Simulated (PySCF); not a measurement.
`O=C(O)c1ccco1`. Computed geometry: GFN2-xTB, gas phase.

```
atom  x, y, z in Å
O1     2.3000    1.2293   -0.4260
C2     1.7416    0.2136   -0.0907
O3     2.4013   -0.8980    0.2623
C4     0.2916    0.0590   -0.0247
C5    -0.6944    0.9757   -0.3096
C6    -1.9152    0.3145   -0.0823
C7    -1.5845   -0.9486    0.3217
O8    -0.2636   -1.1107    0.3594
H9     3.3570   -0.7461    0.2021
H10   -0.5394    1.9826   -0.6371
H11   -2.9004    0.7157   -0.2003
H12   -2.1927   -1.7875    0.5990
```

Problem. How far are the heavy atoms from their best plane (unweighted least squares)?

Solution. 0.000 Å rms; none is more than 0.001 Å off.

Problem. Work out the bond lengths O1=C2, C2–C4, C5–C6, C5–H10, C7–O8 in bohr.

Solution. For O1=C2 the difference vector is (-0.5584, -1.0157, 0.3353) Å, of length 1.2066 Å. 1 bohr = 0.529177 Å. O1=C2 2.280; C2–C4 2.758; C5–C6 2.659; C5–H10 2.022; C7–O8 2.516 bohr.

Problem. Where is the centre of mass (commonest isotopes), and what is the radius of gyration?

Solution. Mass 112.016 u; centre at (0.382, -0.044, 0.008) Å; Rg = √(Σ m r²/M) = 1.895 Å. As Ia + Ib + Ic = 2 Σ m r², the three principal moments sum to 804.6 u·Å².

Problem. How far apart are these pairs, which share no bond: O1···H11, O3···C5, O3···C7, O3···H12, C4···H12, O8···H10?

Solution. O1···H11 5.231 Å (5 bonds apart); O3···C5 3.663 Å (3 bonds apart); O3···C7 3.987 Å (4 bonds apart); O3···H12 4.691 Å (5 bonds apart); C4···H12 3.158 Å (3 bonds apart); O8···H10 3.262 Å (3 bonds apart).

Problem. Write the matrix of distances between heavy atoms (Å, lower triangle).

Solution. 
```
O1    0.000
C2    1.207  0.000
O3    2.238  1.340  0.000
C4    2.359  1.460  2.334  0.000
C5    3.007  2.562  3.663  1.376  0.000
C6    4.327  3.658  4.497  2.222  1.407  0.000
C7    4.516  3.547  3.987  2.158  2.212  1.367  0.000
O8    3.559  2.445  2.675  1.351  2.233  2.226  1.331  0.000
```

Not checked by GFN2-xTB frequencies. The numbers are those of one conformer.

Timing: the TDDFT CAM-B3LYP/def2-SVPD run behind this (12 atoms in its input) took 41 s of wall time on one thread (processor not recorded).
